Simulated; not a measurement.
Reaction (redistribution): `[SiH3][O][Zn][Cl]` + `CN(C)[Si]Cl` → `C[N](C)[Zn][O][SiH3]` + `Cl[Si]Cl`

Isolated molecules relaxed with PBE0-D4/def2-TZVP; ΔE leaves out vibrations. CCSD(T)/CBS is the MP2 limit (def2-TZVPP, def2-QZVPP) plus CCSD(T) − MP2 in def2-TZVPP, frozen cores. This one scheme is used for every species. Scalar relativity is left out up to krypton. Each species was taken in one conformer, which may not be the lowest.

`[SiH3][O][Zn][Cl]`:

```xyz
7

Si   -0.677   -0.356    0.943
O     0.475   -0.438   -0.201
Zn    1.207    0.424   -1.541
Cl    2.130    1.377   -3.140
H    -2.032   -0.210    0.339
H    -0.458    0.806    1.851
H    -0.647   -1.604    1.750
```

`CN(C)[Si]Cl`:

Cartesian coordinates in Å:
```
C -0.601 1.207 -0.455
N -0.028 -0.120 -0.333
C 0.408 -0.418 1.011
Si 0.016 -1.047 -1.770
Cl 0.904 -2.837 -1.094
H 0.129 1.976 -0.179
H -0.917 1.390 -1.486
H -1.476 1.317 0.196
H 0.837 -1.416 1.062
H 1.162 0.308 1.339
H -0.435 -0.360 1.710
```

`C[N](C)[Zn][O][SiH3]`:

Cartesian coordinates in Å:
```
C -0.005 0.080 2.386
N -0.408 -0.475 1.122
C -0.732 -1.874 1.211
Zn -0.249 0.401 -0.438
O -0.205 1.305 -1.949
Si 0.718 1.591 -3.250
H 0.220 1.147 2.303
H -0.800 -0.026 3.140
H 0.892 -0.414 2.794
H 0.122 -2.481 1.552
H -1.554 -2.048 1.924
H -1.053 -2.274 0.247
H 2.172 1.427 -2.951
H 0.500 2.984 -3.728
H 0.382 0.658 -4.364
```

`Cl[Si]Cl`:

Cartesian coordinates in Å:
```
Cl 1.331 -0.835 -0.551
Si -0.602 -0.080 -0.634
Cl -0.729 0.915 1.185
```

| species | CCSD(T)/CBS(def2) energy (Eh) |
| --- | --- |
| `[SiH3][O][Zn][Cl]` | -2604.33020 |
| `CN(C)[Si]Cl` | -883.31525 |
| `C[N](C)[Zn][O][SiH3]` | -2278.90366 |
| `Cl[Si]Cl` | -1208.69388 |

Question: Work out ΔE.

Answer: ΔE = (-2278.90366) + (-1208.69388) − (-2604.33020) − (-883.31525) = 0.04791 Eh = +125.8 kJ/mol.

Largest T1 diagnostic among the species: 0.015.

At CCSD(T), def2-SVP lies −3.3 kJ/mol from the extrapolated value and def2-TZVPP −4.5 kJ/mol. The D4 term adds +3.9 kJ/mol with B3LYP and +2.1 kJ/mol with PBE0; it sums over pairs of atoms, weighted by their polarisabilities, and B3LYP, whose exchange is more repulsive, gets the larger term. From r2SCAN to r2SCAN0 (25 % exact exchange), in def2-TZVPP and without D4, ΔE moves by +7.1 kJ/mol.

B3LYP here is the variant with VWN-RPA as its local correlation; programs differ in this.

Wall-clock times of runs on species here (3 to 15 atoms): PBE0-D4/def2-TZVPP single point (4 runs), 1.2 to 4 s each on 2 to 4 threads, plus one NVIDIA H100 GPU for one of the runs; CCSD(T)/def2-QZVPP single point, 13 s on 2 threads; PBE0-D4/def2-TZVP relaxation (4 runs), 8 s to 1.7 min each on 2 to 4 threads, plus one NVIDIA H100 GPU for one of the runs; PBE0-D4/def2-TZVP vibrational analysis (4 runs), 7.5 s to 3.1 min each on 2 to 4 threads, plus one NVIDIA H100 GPU for one of the runs. They ran on AMD EPYC 7R13 or Arm Neoverse V1 (where recorded). Some hosts and some GPUs were shared, so the times are rough. The program was a development build.
